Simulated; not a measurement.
C₂₀H₂₈B⁻. Charge -1, multiplicity 1. Geometry PBE-D4/def2-SVP, that of the neutral doublet.

Cartesian coordinates in Å:
```
B -3.125 1.162 -0.842
C -1.913 0.216 2.845
C -0.983 2.298 -1.878
C -1.380 -0.129 -2.362
C -0.523 -0.353 0.049
C 0.396 -1.831 -1.909
C 0.924 0.627 -1.534
C 1.088 -2.388 0.385
C -0.333 1.207 0.367
C 0.452 1.153 2.841
C 1.647 0.047 0.872
C 0.083 -1.295 2.384
C 2.682 -1.134 -1.106
C -2.046 1.195 -1.966
C -0.470 -0.055 3.117
C 0.160 1.830 -0.962
C -0.166 -0.473 -1.470
C 0.559 -1.055 0.936
C 1.598 -2.228 -1.048
C 2.105 0.204 -0.609
C 0.850 1.266 1.364
H -3.470 2.195 -0.292
H -3.760 0.144 -0.614
H -2.609 -0.611 2.637
H -2.346 1.203 3.073
H -1.423 3.235 -1.479
H -0.565 2.535 -2.882
H -2.110 -0.965 -2.308
H -1.020 -0.086 -3.415
H -1.543 -0.727 0.268
H -0.394 -2.611 -1.841
H 0.682 -1.764 -2.982
H 1.297 0.794 -2.569
H 0.286 -3.158 0.420
H 1.900 -2.748 1.055
H -1.249 1.694 0.761
H -0.044 2.090 3.172
H 1.378 1.057 3.449
H 2.525 -0.189 1.514
H -0.679 -2.105 2.385
H 0.953 -1.691 2.954
H 3.056 -1.024 -2.148
H 3.554 -1.430 -0.483
H -2.797 1.473 -2.768
H -0.391 -0.275 4.215
H 0.837 2.687 -0.766
H 2.020 -3.190 -1.408
H 2.887 0.994 -0.653
H 1.422 2.208 1.229
```

Single mean-field runs in def2-TZVP are fitted with def2-universal-jkfit. At PBE-D4/def2-TZVP, PBE0-D4/def2-TZVP the highest occupied level of the charge -1 singlet lies above zero (up to 1.72 eV). Energy differences disagree on whether the electron is bound (positive means bound): 0.31 eV (vertical, against the charge 0 doublet, at PBE-D4/def2-TZVP), but -0.11 eV at PBE0-D4/def2-TZVP.

(1) Estimate the orbital energies around the gap (eV) with PBE-D4/def2-TZVP, PBE0-D4/def2-TZVP.

## Answers

(1) 
| orbital | PBE-D4/def2-TZVP | PBE0-D4/def2-TZVP |
| --- | --- | --- |
| HOMO−5 | -3.16 | -4.39 |
| HOMO−4 | -3.12 | -4.38 |
| HOMO−3 | -3.11 | -4.26 |
| HOMO−2 | -3.03 | -4.21 |
| HOMO−1 | -3.01 | -4.15 |
| HOMO | 1.72 | 1.28 |
| LUMO | 2.18 | 2.83 |
| LUMO+1 | 2.68 | 3.43 |
| LUMO+2 | 3.29 | 4.00 |
| LUMO+3 | 3.48 | 4.23 |
| LUMO+4 | 3.68 | 4.47 |
| LUMO+5 | 3.92 | 4.72 |

Wall times with 49 atoms in the input: PBE0-D4/def2-TZVP single point, 11 s; PBE-D4/def2-TZVP single point, 12 s. They ran on one NVIDIA H100 GPU, with 2 threads of AMD EPYC 7R13. Launch command: `dft run in.yaml --threads 2 --pin off --events-out ev --progress --plain --max-ram 32768MiB --backend cuda --devices 0, --max-vram 18GiB`. Each time covers all that its run computed. The hosts and some GPUs were shared, and the program was a development build.
